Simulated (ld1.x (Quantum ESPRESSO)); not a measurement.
# Cutoff test, chromium (Cr), RRKJ

Cr, norm-conserving RRKJ (Kleinman–Bylander form), made with ld1.x (Quantum ESPRESSO) 7.5 (PBEsol, scalar-relativistic). Core [Ne], reference 3s2 3p6 3d5 4s1 4p0. Waves: 3p (bound): rc 1.45 bohr; 3d (bound): rc 2.10 bohr; 3s (bound): rc 0.95 bohr. Local part: the s channel. Core correction: Bessel-smoothed model core inside 0.80 bohr.

Occupied shells without a wave of their own: 4s. They enter only through the test configuration that unscreens the potential, and ld1.x also counts them in the model core charge.

The pseudo-atom Hamiltonian at the reference potential is diagonalised in spherical Bessel functions j_l(qr) that vanish at 20 bohr, with q² up to the cutoff. All-electron valence levels (Ry): 3p -3.3322, 4p -0.0701, 3d -0.2152, 3s -5.4221, 4s -0.2951.

Question: How do the lowest levels (Ry) of each channel move with the cutoff, and are there ghosts?

Answer:

| cutoff (Ry) | p #1 | p #2 | d #1 | d #2 | s #1 | s #2 | s #3 | f #1 | f #2 | Σ f·Δε (mRy) |
| --- | --- | --- | --- | --- | --- | --- | --- | --- | --- | --- |
| 8 | -1.4799 | -0.0193 | 0.0516 | 0.1313 | -4.6818 | -0.2430 | 0.0135 | 0.1065 | 0.2303 | 13984.3 |
| 18 | -2.7879 | -0.0527 | 0.0411 | 0.0937 | -4.8035 | -0.2598 | 0.0113 | 0.1065 | 0.2303 | 5823.7 |
| 35 | -3.3026 | -0.0689 | -0.2100 | 0.0568 | -5.1505 | -0.2783 | 0.0092 | 0.1065 | 0.2303 | 767.9 |
| 55 | -3.3319 | -0.0703 | -0.2151 | 0.0567 | -5.3765 | -0.2948 | 0.0073 | 0.1065 | 0.2303 | 97.5 |
| 80 | -3.3322 | -0.0703 | -0.2152 | 0.0567 | -5.3986 | -0.2972 | 0.0071 | 0.1065 | 0.2303 | 48.6 |
| 120 | -3.3322 | -0.0703 | -0.2152 | 0.0567 | -5.4106 | -0.2977 | 0.0070 | 0.1065 | 0.2303 | 23.9 |
| 200 | -3.3322 | -0.0703 | -0.2152 | 0.0567 | -5.4213 | -0.2984 | 0.0069 | 0.1065 | 0.2303 | 1.8 |
| 350 | -3.3322 | -0.0703 | -0.2152 | 0.0567 | -5.4221 | -0.2985 | 0.0069 | 0.1065 | 0.2303 | 0.0 |
| 400 | -3.3322 | -0.0703 | -0.2152 | 0.0567 | -5.4222 | -0.2985 | 0.0069 | 0.1065 | 0.2303 | 0.0 |

Result: no extra level below or beside the all-electron valence levels (p, d, s, f tested); 10 mRy is reached at 140 Ry and 1 mRy at 260 Ry.

ld1.x takes every shell without a wave as core, so the model core holds the 4s electrons as well and exchange and correlation see them twice. This cancels in the reference configuration, but the file is broken for other ones, and its errors say nothing about a proper core correction. Its largest configuration-test error is +905 meV.

Cost: the run behind this took 2.7 s (wall time) on one thread (processor not recorded).
